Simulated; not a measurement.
Dy III, configuration [Xe] 4f10 (the NIST ground configuration).

Method: scalar-relativistic Kohn-Sham, BLYP, spin-polarised, spherical densities, finite nucleus; open shells are filled with parallel spins first (spin-orbit coupling, left out, can overturn this in heavy ions); Fermi nuclear charge, rms radius 5.2218 fm; computed with a radial shooting solver on a logarithmic mesh with Libxc functionals.

Energy parts (hartree):
part                       energy
total                 -12156.4626
kinetic                13113.2206
electron-nucleus      -29714.0966
Hartree                 4708.0504
exchange-correlation    -263.6370

Orbitals (lengths in bohr, moments of r in powers of bohr; <r^-3> diverges for s and p1/2; r(90%) holds 90 % of the orbital's charge):
| orbital | occ. | eigenvalue (hartree) | <r^4> | <r^-3> | <r^2> | r(90%) |
|---|---|---|---|---|---|---|
| 1s up | 1 | -1972.358 | 9.915e-07 | - | 0.0006094 | 0.0382 |
| 1s down | 1 | -1972.358 | 9.915e-07 | - | 0.0006094 | 0.0382 |
| 2s up | 1 | -328.8761 | 0.0001559 | - | 0.009520 | 0.139 |
| 2s down | 1 | -328.8748 | 0.0001559 | - | 0.009520 | 0.139 |
| 2p up | 3 | -291.9120 | 0.0001174 | 12810 | 0.007706 | 0.129 |
| 2p down | 3 | -291.9110 | 0.0001174 | 12810 | 0.007706 | 0.129 |
| 3s up | 1 | -73.60749 | 0.005964 | - | 0.06289 | 0.344 |
| 3s down | 1 | -73.55069 | 0.005953 | - | 0.06283 | 0.344 |
| 3p up | 3 | -62.25750 | 0.006274 | 2723 | 0.06317 | 0.349 |
| 3p down | 3 | -62.20093 | 0.006258 | 2727 | 0.06310 | 0.349 |
| 3d up | 5 | -47.64372 | 0.004963 | 364.6 | 0.05287 | 0.330 |
| 3d down | 5 | -47.60034 | 0.004946 | 365.1 | 0.05278 | 0.330 |
| 4s up | 1 | -15.00765 | 0.1463 | - | 0.3171 | 0.761 |
| 4s down | 1 | -14.87958 | 0.1465 | - | 0.3172 | 0.761 |
| 4p up | 3 | -11.27053 | 0.1930 | 611.0 | 0.3589 | 0.817 |
| 4p down | 3 | -11.14420 | 0.1934 | 610.1 | 0.3592 | 0.818 |
| 4d up | 5 | -6.17996 | 0.3046 | 68.43 | 0.4317 | 0.917 |
| 4d down | 5 | -6.05614 | 0.3072 | 68.24 | 0.4329 | 0.919 |
| 4f up | 7 | -0.66760 | 3.075 | 9.130 | 0.9852 | 1.49 |
| 4f down | 3 | -0.56151 | 4.344 | 8.788 | 1.111 | 1.59 |
| 5s up | 1 | -2.33772 | 5.321 | - | 1.887 | 1.87 |
| 5s down | 1 | -2.27635 | 5.539 | - | 1.923 | 1.89 |
| 5p up | 3 | -1.46157 | 11.08 | 78.52 | 2.659 | 2.25 |
| 5p down | 3 | -1.41713 | 11.74 | 75.43 | 2.731 | 2.28 |

The highest occupied level is 4f down at -15.279 eV. Summed over all electrons, <r^2> = 38.42 bohr^2, which gives a Langevin (diamagnetic) susceptibility term of -30.4 x 10^-6 cm^3/mol. The spin density at the nucleus is 0.68 e/bohr^3 (1s 0.01, 2s -0.69, 3s -10.32, 4s 2.03, 5s 9.65). The density falls to 0.001 e/bohr^3 at r = 3.41 bohr. The electron density at the nucleus is 7.779e+05 e/bohr^3 (large components only). For comparison, the ionisation energy in NIST's Atomic Spectra Database is 22.89 eV (semi-empirical). In exact Kohn-Sham theory the highest level is minus the ionisation energy, but local and semilocal functionals leave it too shallow, through self-interaction and a potential that decays too fast; potentials with the right tail come closer. Spin moment in Bohr magnetons: 4.

Run time: the run behind this took 0.27 s on one thread (processor not recorded).
